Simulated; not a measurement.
Start from `C=[CH][InH][Cl]` and change one element to get `C=[CH][AlH][Cl]`.

PBE0-D4/def2-TZVP geometries, multiplicity 1. Each molecule was computed in one conformer, which needn't be the lowest.

Elements past krypton have def2 core potentials.

| property | `C=[CH][InH][Cl]` |
| --- | --- |
| HOMO–LUMO gap (PBE0/def2-TZVPP) / eV | 6.12 |
| LUMO energy (B3LYP/def2-TZVPP) / eV | -2.15 |
| LUMO energy (PBE/def2-TZVPP) / eV | -2.66 |
| HOMO energy (B3LYP/def2-TZVPP) / eV | -7.77 |
| size of the dipole moment (PBE/def2-TZVPP) / D | 3.11 |
| HOMO energy (PBE0/def2-TZVPP) / eV | -8.01 |

Problem. What does the change do to each property? (An estimate is asked.)

Solution. The program gave:
| property | `C=[CH][AlH][Cl]` | shift |
| --- | --- | --- |
| HOMO–LUMO gap (PBE0/def2-TZVPP) / eV | 6.60 | 0.48 |
| LUMO energy (B3LYP/def2-TZVPP) / eV | -1.89 | 0.26 |
| LUMO energy (PBE/def2-TZVPP) / eV | -2.52 | 0.14 |
| HOMO energy (B3LYP/def2-TZVPP) / eV | -8.04 | -0.27 |
| size of the dipole moment (PBE/def2-TZVPP) / D | 1.77 | -1.34 |
| HOMO energy (PBE0/def2-TZVPP) / eV | -8.29 | -0.28 |

With PBE0 the HOMO falls by 0.28 eV and the LUMO rises by 0.20 eV, so the gap widens by about 0.48 eV. PBE moves the HOMO by -0.25 eV and ωB97M-V by -0.30 eV. Dipoles are sizes alone; their direction can turn.

B3LYP here is the variant with VWN-RPA as its local correlation; programs differ in this.

Positive LUMOs are unbound, so they and the gaps depend on the basis.

Wall-clock times of runs on species here (8 atoms): PBE0-D4/def2-TZVPP single point (2 runs), 3.5 to 5 s each; B97M-V/def2-TZVPP single point (2 runs), 9.5 to 13 s each; wB97M-V/def2-TZVPP single point (2 runs), 12 to 21 s each; PBE0-D4/def2-TZVP relaxation (2 runs), 25 to 79 s each; PBE0-D4/def2-TZVP vibrational analysis, 2.1 min. They ran on 2 threads (processor not recorded). The program was a development build.
